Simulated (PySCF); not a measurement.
A survey of ³³S NMR shifts

- GIAO PBE0/pcSseg-1 shieldings
- geometry: GFN2-xTB
- program: PySCF 2.14.0 with density-fitted response routines
- non-relativistic Hamiltonian, one averaged value for each set of equivalent atoms, single conformer, no solvent

Shieldings were converted by a linear fit to measured shifts: ³³S: δ = 158.28 − 0.937σ (rms 33.3 ppm, 20 shifts vs sulfate, solution or neat liquid). A few per cent of atoms miss by over 2 rms, more outside the fitted compound classes.

(1) Give the ³³S shifts of `O=S1(=O)OCOC1=S`, `c1ccc2nsnc2c1`, `CSc1csc2cc[nH]c12`.

(2) Match the shifts 186, 35, -182, -243, -355 ppm to `CC[C@H](C)SC(F)(F)F`, `NS`, `FCc1ccns1`, `c1ccc2nsnc2c1`, `O[Si]1(O[SiH3])SCOCS1`.

## Answers

(1) 
| compound | environment | δ (ppm) |
| --- | --- | --- |
| [O:1]=[S:2]1(=[O:3])[O:4][CH2:5][O:6][C:7]1=[S:8] | S8: thione sulfur | 64 |
| [O:1]=[S:2]1(=[O:3])[O:4][CH2:5][O:6][C:7]1=[S:8] | S2: sulfonyl sulfur | -17 |
| c1ccc2nsnc2c1 | aromatic ring sulfur | 186 |
| [CH3:1][S:2][c:3]1[cH:4][s:5][c:6]2[cH:7][cH:8][nH:9][c:10]12 | S5: aromatic ring sulfur | -182 |
| [CH3:1][S:2][c:3]1[cH:4][s:5][c:6]2[cH:7][cH:8][nH:9][c:10]12 | S2: sulfide sulfur | -321 |

(2) 186: c1ccc2nsnc2c1 (aromatic ring sulfur); 35: FCc1ccns1 (aromatic ring sulfur); -182: CC[C@H](C)SC(F)(F)F (sulfide sulfur); -243: NS (sulfur bonded to N, H); -355: O[Si]1(O[SiH3])SCOCS1 (sulfur bonded to C, Si, in a 6-membered ring).

Cost: 8 timed runs behind this (PBE0/pcSseg-1 NMR shielding; inputs of 5 to 18 atoms) took 2.3 to 71 s of wall time each (median 32 s), on one thread of various AMD EPYC, Arm Neoverse and Intel Xeon processors (where recorded). Some hosts were shared, so the times are rough.
